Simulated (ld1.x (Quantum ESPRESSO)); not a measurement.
**zirconium: PAW pseudisation with revPBE, scalar-relativistic reference atom.**

Zr, PAW, made with ld1.x (Quantum ESPRESSO) 7.5 (revPBE, scalar-relativistic). Core [Ar] 3d10, reference 4s2 4p6 4d1 5s0 5p0 (charge +3). Waves: 4s (bound): rcut 1.50, rcutus 1.95 bohr; 5s (bound, empty): rcut 1.50, rcutus 1.95 bohr; 4p (bound): rcut 1.85, rcutus 2.25 bohr; 5p (bound, empty): rcut 1.85, rcutus 2.25 bohr; 4d (bound): rcut 2.00, rcutus 2.65 bohr; 4d channel at -1.7 Ry: rcut 2.00, rcutus 2.65 bohr. Local part: all-electron potential smoothed inside 2.30 bohr (lloc = -1). Core correction: Bessel-smoothed model core inside 1.90 bohr. Augmentation charge: PSQ, inside the norm-conserving radii.

All-electron outer shells of the reference configuration (revPBE, scalar-relativistic, ld1.x):

| shell | level (eV) | outermost node (bohr) | outermost maximum (bohr) |
| --- | --- | --- | --- |
| 3d | -202.39 | – | 0.35 |
| 4s | -81.51 | 0.55 | 1.08 |
| 4p | -59.14 | 0.56 | 1.17 |
| 4d | -28.14 | 0.58 | 1.49 |
| 5s | -24.22 | 1.43 | 2.71 |
| 5p | -19.00 | 1.61 | 3.15 |

**Question.** Is a potential produced?

**Answer.** No. ld1.x (Quantum ESPRESSO) 7.5 stopped with "new_paw_hamiltonian: negative rho": the spherical valence density built from the smooth waves and the augmentation charge turned negative at some radius.

The run behind this lasted 0.86 s of wall time on one thread (processor not recorded).
